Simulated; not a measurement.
Reactions of `B[NH][GeH]([CH3])[F]`.

Isolated molecules relaxed with PBE0-D4/def2-TZVP; ΔE leaves out vibrations. CCSD(T)/CBS is the MP2 limit (def2-TZVPP, def2-QZVPP) plus CCSD(T) − MP2 in def2-TZVPP, frozen cores. This one scheme is used for every species. Double bonds are as drawn, so ΔE can hold a change between cis and trans. For Ga, Ge, Se outer-core shells are correlated without core-valence functions, which leaves a few kJ/mol of doubt a bond. Scalar relativity is left out up to krypton. Each species was taken in one conformer, which may not be the lowest.

Order these by ΔE at CCSD(T)/CBS, lowest first. (Estimate.)
A. `B[NH][GeH]([CH3])[F]` + `BC(=N)F` → `[BH2][GeH]([CH3])[F]` + `BNC(=N)F`
B. `B[NH][GeH]([CH3])[F]` + `[SH][GaH][Cl]` → `B[S][GaH][Cl]` + `[CH3][GeH]([NH2])[F]`
C. `B[NH][GeH]([CH3])[F]` + `C/[C]([GeH3])=C\F` → `[CH3][GeH]([F])[GeH3]` + `BN/C(C)=C\F`
D. `B[NH][GeH]([CH3])[F]` + H₂S → `BS` + `[CH3][GeH]([NH2])[F]`
E. `B[NH][GeH]([CH3])[F]` + `COCO` → `[CH3][GeH]([OH])[F]` + `BNCOC`
F. `B[NH][GeH]([CH3])[F]` + `CB(N)F` → `[CH3][GeH]([F])[F]` + `BNB(C)N`
G. `B[NH][GeH]([CH3])[F]` + `[SiH3]NB[SeH]` → `[CH3][GeH]([F])[SeH]` + `BNBN[SiH3]`

G (-11.7 kcal/mol), E (-7.4 kcal/mol), F (+2.2 kcal/mol), C (+7.1 kcal/mol), D (+9.8 kcal/mol), B (+12.7 kcal/mol), A (+14.7 kcal/mol).

Largest T1 diagnostic: 0.015, for `BS`.

Wall-clock times of runs on species here (3 to 13 atoms): PBE0-D4/def2-TZVPP single point (21 runs), 0.25 to 6 s each on 2 to 4 threads; CCSD(T)/def2-TZVPP single point (21 runs), 0.3 s to 6.5 min each on 2 to 4 threads, plus one NVIDIA H100 GPU for 4 of the runs. They ran on various AMD EPYC and Arm Neoverse processors (where recorded). Some hosts and some GPUs were shared, so the times are rough. The program was a development build.
